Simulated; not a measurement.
Reaction: CH3BO (borane carbonyl, H3B-CO; SMILES B.[C-]#[O+]) → CH3BO+ (parent SMILES B.[O+]#[C-], doublet) + e-
Each species at its own B3LYP-D3(BJ)/def2-TZVP minimum. The cation's minimum is strongly rearranged: two of the hydrogens have drawn together into an H2-like unit bound to boron.

Wanted: adiabatic ionisation energy (electronic), in eV. Radicals and triplets start from unrestricted determinants; spin-orbit coupling is neglected. CBS(X,Y): correlation extrapolated as X^-3, Hartree-Fock from the larger set. A bracket is a step between two methods taken in the basis named. The functionals are non-relativistic, so their misses hold any scalar relativity. Double hybrids freeze cores in their MP2 part. 'core' is core correlation in cc-pwCVTZ, 'X2C' scalar relativity in cc-pVTZ-DK, both at CCSD(T). The spin of CH3BO+ (parent SMILES B.[C-]#[O+], doublet) was assumed, and the state is the lowest solution found for it.

CCSD(T)/CBS(cc-pVTZ,cc-pVQZ) + [CCSDT(Q) - CCSD(T)]/cc-pVDZ + core + X2C gives 10.62 eV.

Problem. What does PBE/def2-TZVPD give here, and how do the other levels compare?

Solution. PBE gives 10.50 eV, 0.12 eV below it. Differences of the others: r2SCAN/def2-TZVPD -0.14; B3LYP/def2-TZVPD 0.03; B2PLYP/def2-TZVPD -0.09; CCSD(T)/CBS(cc-pVTZ,cc-pVQZ) + core + X2C 0.01 eV.
